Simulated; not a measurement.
Reaction (ligand exchange at the Si–C bond): `CC(F)[SiH3]` + `OCS` → `[SiH3]OCS` + `CCF`

Gas-phase electronic energies from the program, PBE0-D4/def2-TZVP geometries. CCSD(T)/CBS adds triple-zeta CCSD(T) − MP2 to the extrapolated MP2 energy (def2 sets, frozen cores). Functionals use def2-TZVPP. HSE06 is defined as in plane-wave codes. One conformer a species, not always the lowest.

`CC(F)[SiH3]`:

Cartesian coordinates in Å:
```
C 0.399 0.775 -1.122
C 0.647 0.098 0.204
F 1.000 1.069 1.152
Si -0.849 -0.859 0.884
H -0.447 1.462 -1.063
H 1.281 1.339 -1.435
H 0.181 0.028 -1.891
H 1.506 -0.579 0.121
H -1.189 -1.952 -0.067
H -2.008 0.062 1.009
H -0.521 -1.444 2.209
```

`OCS`:

Z-matrix (Å, degrees):
```
C
S 1 1.793
O 1 1.405 2 110.6
H 1 1.095 2 109.2 3 123.4
H 1 1.097 2 104.5 3 -120.8
H 2 1.343 1 96.4 3 -70.0
H 3 0.962 1 108.1 2 177.5
```

`[SiH3]OCS`:

Z-matrix (Å, degrees):
```
Si
O 1 1.649
H 1 1.479 2 106.2
H 1 1.489 2 110.5 3 -120.0
H 1 1.489 2 110.7 3 120.2
C 2 1.400 1 122.5 3 178.9
S 6 1.798 2 112.1 1 179.7
H 6 1.096 2 111.3 1 62.9
H 6 1.095 2 111.0 1 -57.8
H 7 1.343 6 96.4 2 71.5
```

`CCF`:

Cartesian coordinates in Å:
```
C -0.685 -0.304 -0.178
C 0.683 0.245 0.122
F 0.598 1.232 1.092
H -0.614 -1.081 -0.943
H -1.345 0.483 -0.547
H -1.130 -0.742 0.717
H 1.138 0.697 -0.765
H 1.354 -0.531 0.502
```

(1) Is it downhill or uphill in electronic energy at CCSD(T)/CBS, and by how much? (Best estimate.)

(2) What do these levels give: r2SCAN0-D4, ωB97X-V, PBE-QIDH, HSE06, HF/def2-SVP, CCSD(T)/def2-TZVPP? (Best estimate.)

Largest T1 diagnostic among the species: 0.012.

## Answers

(1) Computed: Downhill: ΔE = -112.8 kJ/mol.

(2) Computed: r2SCAN0-D4 -114.1, ωB97X-V -111.6, PBE-QIDH -113.8, HSE06 -106.1, HF/def2-SVP -123.4, CCSD(T)/def2-TZVPP -114.5 kJ/mol.

From PBE to PBE0 (25 % exact exchange), in def2-TZVPP and without D4, ΔE moves by −5.5 kJ/mol. Leaving LDA and LC-ωPBE aside and taking each functional with its dispersion term where it has one, the values, not all of them listed here, spread over 23.1 kJ/mol, from BHLYP-D4 to revPBE-D4.

Wall-clock times of runs on species here (7 to 11 atoms): revPBE-D4/def2-TZVPP single point (4 runs), 0.95 to 3 s each; PBE-D4/def2-TZVPP single point (4 runs), 1.1 to 3.7 s each; PBE0-D4/def2-TZVPP single point (4 runs), 1.2 to 4.3 s each; r2SCAN0-D4/def2-TZVPP single point (4 runs), 1.9 to 7 s each; PBE0-D4/def2-TZVP relaxation (4 runs), 9.5 to 29 s each; PBE0-D4/def2-TZVP vibrational analysis (4 runs), 30 s to 3.2 min each. They ran on 2 threads of various Arm Neoverse and Intel Xeon processors (where recorded). Some hosts were shared, and the program was a development build.
